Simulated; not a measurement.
The gradient vanishes at this geometry of C2H6F2Si (drawn as C[SiH2]C(F)F) (point group Cs).

```xyz
11

C     -0.8856     0.5815     1.2584
Si     0.6768     0.2484     0.2493
C      0.2251    -0.7458    -1.3653
F      0.5954    -0.0409    -2.5005
F      0.8922    -1.9609    -1.4012
H     -0.8128     0.1322     2.2580
H     -1.7757     0.1608     0.7682
H     -1.0526     1.6599     1.3824
H      1.6589    -0.5803     1.0117
H      1.3308     1.5184    -0.1889
H     -0.8524    -0.9736    -1.4722
```
Charge 0, spin multiplicity 1.

Is this stationary point a minimum or a saddle point for PBE/def2-TZVP, restricted? Give the evidence from the Hessian.

Saddle of order 2, 157i, 62i cm⁻¹. Modes (cm⁻¹): 157i, 62i, 169, 225, 312, 488, 516, 630, 651, 689, 747, 829, 848, 912, 978, 1059, 1242, 1280, 1302, 1410, 1414, 2170, 2179, 2930, 2984, 3058, 3069. The lowest imaginary mode moves mainly H6, H8, H7. Stepping along it and relaxing lowers the energy by 3.13 kcal/mol: the bonds are kept (that point against this one: another conformation, C–Si–C–F torsions 58/176° against 120/121°), and the point group is then C1 (minimum). Another start of this set ends 0.39 kcal/mol lower than the final point (same bonds; that end against this one: another conformation, C–Si–C–F torsions 59° against 58/176°; Cs).
